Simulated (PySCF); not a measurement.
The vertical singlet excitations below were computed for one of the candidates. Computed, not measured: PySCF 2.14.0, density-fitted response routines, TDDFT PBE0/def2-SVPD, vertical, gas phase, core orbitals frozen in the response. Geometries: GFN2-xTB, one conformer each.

```tsv
state	λ (nm)	f
S1	190.5	0.015
S2	180.1	0.010
S3	174.5	0.014
S4	167.0	0.023
S5	165.0	0.011
S6	156.2	0.032
```

Triplets computed (Tamm–Dancoff): 6.27, 6.61 eV.

Question: Which structure fits?
A. `CC(C)(C)[Si@@H](N)O`
B. `C1=C(C1=C)CN`
C. `n1(C)cccc1`

Answer: A. Its S1, at 6.51 eV, is the highest among the candidates; the nearest of the others has S1 at 5.75 eV. S1 is HOMO→LUMO (90%). Löwdin shares by element: HOMO nitrogen 30%, carbon 18% or more, silicon 16%, hydrogen 9% or more (atoms not listed hold the other 26%); LUMO silicon 22%, oxygen 17%, hydrogen 17% or more (atoms not listed hold the other 44%). At the same level the other candidates give, for their lowest levels:
- `C=C1C=C1CN`: 272 nm (f 0.024); 228 nm (f 0.001); 222 nm (f 0.000); 203 nm (f 0.026); 193 nm (f 0.023); T1 3.45 eV; HOMO -5.98, LUMO -0.30 eV
- `Cn1cccc1`: 216 nm (f 0.000); 196 nm (f 0.130); 193 nm (f 0.021); 191 nm (f 0.024); 188 nm (f 0.000); T1 4.38 eV; HOMO -6.06, LUMO 0.74 eV

The values belong to the conformer `[CH3:1][C:2]([CH3:3])([CH3:4])[Si@@H:5]([NH2:6])[OH:7]`: C1–C2–Si5–N6 -61°, H–N6–Si5–C2 -55°, H–N6–Si5–C2 171°, H–O7–Si5–C2 -63°.

Cost: 3 timed runs behind this (TDDFT PBE0/def2-SVPD; inputs of 13 to 20 atoms) needed 18 to 43 s of wall time each, on one thread of Intel Xeon Platinum 8488C (where recorded). Some hosts were shared with other jobs, which can slow a run.
